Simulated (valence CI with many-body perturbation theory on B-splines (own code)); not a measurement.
Values are calculated unless marked as measured or tabulated.
# Ladder of approximations for Es27+

Method: valence CI with perturbative core correlation (CI+MBPT): four valence electrons over a frozen Dirac-Fock core [Xe] 4f14, a basis of 9 s, 9 p, 10 d, 8 f, 5 g, 3 h, 1 i functions for each j, with the one-electron correlation potential Σ1, the two-electron term Σ2, the three-electron term Σ3, Breit, model QED; selected CI, second order for the rest (own B-spline code, finite nucleus).

The last digits are not significant, and no measured levels were compared; by estimate large intervals hold to a few tenths of a per cent, small ones and those within an open d or f shell to about a per cent. Only levels of the ground parity were solved; by the run's estimate the other parity begins above the list, which can be wrong where configurations are misplaced.

Each rung adds one term. CI alone is the Dirac-Coulomb CI over the frozen core; QED comes last and gives the full result, which names the levels. Energies are above (5d3/2^4) J=0 on the same rung, in cm⁻¹.

Levels are named by their leading jj configuration (3d3/2^4 stands for four electrons in 3d with j = 3/2), which in mixed levels can hold well under half, so a name can repeat and another be missing. Letters in brackets count levels of one name in rising energy.

```csv
Level,CI alone
(5d3/2^3 5d5/2) J=1,122000
(5d3/2^3 5d5/2) J=4,151379
(5d3/2^3 5d5/2) J=2,153934
(5d3/2^3 5d5/2) J=3,161671
(5d3/2^2 5d5/2^2) J=0 [a],262834
(5d3/2^2 5d5/2^2) J=2 [a],264503
(5d3/2^2 5d5/2^2) J=4 [a],272161
(5d3/2^2 5d5/2^2) J=3 [a],274384
(5d3/2^2 5d5/2^2) J=5,286232
(5d3/2^2 5d5/2^2) J=1,291535
(5d3/2^2 5d5/2^2) J=6,295024
(5d3/2^2 5d5/2^2) J=3 [b],300490
(5d3/2^2 5d5/2^2) J=4 [b],303780
(5d3/2^2 5d5/2^2) J=2 [b],304467
(5d3/2^2 5d5/2^2) J=2 [c],328607
(5d3/2^2 5d5/2^2) J=4 [c],340810
```

(1) What do these energies become with core correlation, Breit and QED?

(2) How does the ionisation energy move along the ladder, and which term matters most?

Answers

(1) (5d3/2^3 5d5/2) J=1 122565 (+565); (5d3/2^3 5d5/2) J=4 149356 (-2023); (5d3/2^3 5d5/2) J=2 152883 (-1051); (5d3/2^3 5d5/2) J=3 159631 (-2039); (5d3/2^2 5d5/2^2) J=0 [a] 264073 (+1239); (5d3/2^2 5d5/2^2) J=2 [a] 264825 (+322); (5d3/2^2 5d5/2^2) J=4 [a] 271415 (-747); (5d3/2^2 5d5/2^2) J=3 [a] 273447 (-937); (5d3/2^2 5d5/2^2) J=5 283633 (-2599); (5d3/2^2 5d5/2^2) J=1 291017 (-518); (5d3/2^2 5d5/2^2) J=6 291518 (-3506); (5d3/2^2 5d5/2^2) J=3 [b] 298337 (-2153); (5d3/2^2 5d5/2^2) J=4 [b] 301008 (-2773); (5d3/2^2 5d5/2^2) J=2 [b] 302859 (-1608); (5d3/2^2 5d5/2^2) J=2 [c] 328358 (-249); (5d3/2^2 5d5/2^2) J=4 [c] 337409 (-3402).

(2) CI alone 788.22, + Σ1 790.60, + Σ2 792.29, + Σ3 792.29, + Breit 791.72, + QED 791.80 eV. The largest step is Σ1, 2.38 eV. NIST lists 790 ± 4 eV (theoretical).

The run behind this took 2.3 min of wall time on one thread of Intel Xeon Platinum 8559C (Emerald Rapids). The host was shared, so the time is rough.
